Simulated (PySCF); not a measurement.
# Th⁸¹⁺: ionisation energy

Th⁸¹⁺ [He] 2s2 2p5 (2P) → Th⁸²⁺ [He] 2s2 2p4 (3P), as a difference of total energies. Calculation: PySCF 2.14, in an uncontracted even-tempered set (18 s from 66 bohr⁻², ratio 2.2; 13 p from 86 bohr⁻², ratio 2.2; 5 d from 330 bohr⁻², ratio 2.4; 5 f from 500 bohr⁻², ratio 2.4; 4 g from 750 bohr⁻², ratio 2.4); the spin-free X2C one-electron Hamiltonian (Gaussian nucleus). Correlated levels: nothing frozen; virtual orbitals above 40 to 60 times the deepest correlated orbital energy dropped. The calculations carry no spin-orbit coupling.

```
                 method  ionisation energy (eV)
                    UHF                 25532.5
                    LDA                 25523.3
                    PBE                 25530.7
                   PBE0                 25531.6
                 r2SCAN                 25538.7
                    M06                 25536.6
                 M06-2X                 25531.8
    MP2 (all electrons)                 25534.5
SCS-MP2 (all electrons)                 25534.5
```

Spin-orbit coupling is strong in these open shells (close to jj coupling). The scalar numbers leave it out and a first-order estimate fails, so it can dominate the gap to the real levels.

For this ion Breit and QED terms and the two-electron picture change, all absent here, outweigh the differences among the correlated methods.

For comparison: 24480 ± 160 eV (theoretical estimate listed by NIST; NIST Atomic Spectra Database, ionization energies).
